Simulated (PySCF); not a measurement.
C4H7NSi, SMILES C#CC(=C)[SiH2]N. Heavy atoms are numbered as in [CH:1]#[C:2][C:3](=[CH2:4])[SiH2:5][NH2:6]. Hydrogens are named by the atom that carries them.

Coordinates come from a B3LYP-D3(BJ)/def2-SVP optimisation. This is a generated structure with no PubChem entry under its InChIKey; it may be hypothetical. Other conformers were not sampled.

Computed with PBE/def2-TZVP (PySCF).

ESP charges are fitted to the potential on shells at 1.4 to 2.0 van der Waals radii. Atomic charges (e), one atom of each kind:

```tsv
atom	Löwdin	ESP fit	meta-Löwdin
C1 (CH)	-0.09	-0.53	-0.22
C2	-0.10	0.17	-0.03
C3	-0.28	-0.11	-0.23
C4 (CH2)	-0.15	-0.36	-0.22
Si5 (SiH2)	0.23	0.55	0.70
N6 (NH2)	-0.26	-0.97	-0.71
H on C1	0.13	0.32	0.17
H on C4	0.13	0.18	0.13
H on Si5	-0.02	-0.09	-0.09
H on N6	0.16	0.39	0.24
```

**Question.** Give the Mayer and Wiberg (Löwdin basis) orders of the bonds. (An estimate is asked for; the answer gives what the named calculation found.)

**Answer.** 
```
bond    Mayer  Wiberg
------  -----  ------
C1–C2    2.60    2.86
C2–C3    1.20    1.34
C3–C4    1.78    1.98
C3–Si5   0.91    0.98
Si5–N6   1.22    1.55
```
